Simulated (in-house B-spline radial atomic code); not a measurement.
Successive ionisation energies of thorium; each step leads to the configuration of the next row (after the last: [Kr] 4d9). Dirac energy differences include first-order Breit, QED and recoil terms. NIST's values go from ground level to ground level; the uncertainty of those that are theory runs from under 0.1 % in few-electron ions to several per cent in heavy many-electron ones. Computed with a B-spline radial code for spherical atoms: Dirac-Hartree-Fock, average of the configuration, finite nuclei.

```json
{"ion": "Th35+", "configuration": "[Kr] 4d10 4f9", "ionisation energy (eV)": "1472.0", "tabulated value (eV)": "1460", "tabulated kind": "tabulated theory", "computed minus tabulated (eV)": "12.0", "highest orbital": "4f7/2", "largest mean radius (bohr)": "0.35344"}
{"ion": "Th36+", "configuration": "[Kr] 4d10 4f8", "ionisation energy (eV)": "1538.1", "tabulated value (eV)": "1530", "tabulated kind": "tabulated theory", "computed minus tabulated (eV)": "8.1", "highest orbital": "4f7/2", "largest mean radius (bohr)": "0.35108"}
{"ion": "Th37+", "configuration": "[Kr] 4d10 4f7", "ionisation energy (eV)": "1605.3", "tabulated value (eV)": "1600", "tabulated kind": "tabulated theory", "computed minus tabulated (eV)": "5.3", "highest orbital": "4f7/2", "largest mean radius (bohr)": "0.34873"}
{"ion": "Th38+", "configuration": "[Kr] 4d10 4f6", "ionisation energy (eV)": "1673.6", "tabulated value (eV)": "1680", "tabulated kind": "tabulated theory", "computed minus tabulated (eV)": "-6.4", "highest orbital": "4f7/2", "largest mean radius (bohr)": "0.3464"}
{"ion": "Th39+", "configuration": "[Kr] 4d10 4f5", "ionisation energy (eV)": "1742.9", "tabulated value (eV)": "1760", "tabulated kind": "tabulated theory", "computed minus tabulated (eV)": "-17.1", "highest orbital": "4f7/2", "largest mean radius (bohr)": "0.34415"}
{"ion": "Th40+", "configuration": "[Kr] 4d10 4f4", "ionisation energy (eV)": "1813.3", "tabulated value (eV)": "1830", "tabulated kind": "tabulated theory", "computed minus tabulated (eV)": "-16.7", "highest orbital": "4f7/2", "largest mean radius (bohr)": "0.34239"}
{"ion": "Th41+", "configuration": "[Kr] 4d10 4f3", "ionisation energy (eV)": "1884.7", "tabulated value (eV)": "1910", "tabulated kind": "tabulated theory", "computed minus tabulated (eV)": "-25.3", "highest orbital": "4f7/2", "largest mean radius (bohr)": "0.34062"}
{"ion": "Th42+", "configuration": "[Kr] 4d10 4f2", "ionisation energy (eV)": "1957.1", "tabulated value (eV)": "1980", "tabulated kind": "tabulated theory", "computed minus tabulated (eV)": "-22.9", "highest orbital": "4f7/2", "largest mean radius (bohr)": "0.33886"}
{"ion": "Th43+", "configuration": "[Kr] 4d10 4f1", "ionisation energy (eV)": "2030.6", "tabulated value (eV)": "2060", "tabulated kind": "tabulated theory", "computed minus tabulated (eV)": "-29.4", "highest orbital": "4f7/2", "largest mean radius (bohr)": "0.3371"}
{"ion": "Th44+", "configuration": "[Kr] 4d10", "ionisation energy (eV)": "2409.0", "tabulated value (eV)": "2390", "tabulated kind": "tabulated theory", "computed minus tabulated (eV)": "19.0", "highest orbital": "4d5/2", "largest mean radius (bohr)": "0.33535"}
```

Where a p, d or f electron is removed, the computed value is a mean over both j, so it misses the tabulated one by a part of the spin-orbit splitting; averaging over terms and missing correlation add to the gap, relatively most at low charge.

Timing: 11 timed runs behind this took 0.56 to 1.6 s of wall time each (median 0.79 s), on one thread (processor not recorded).
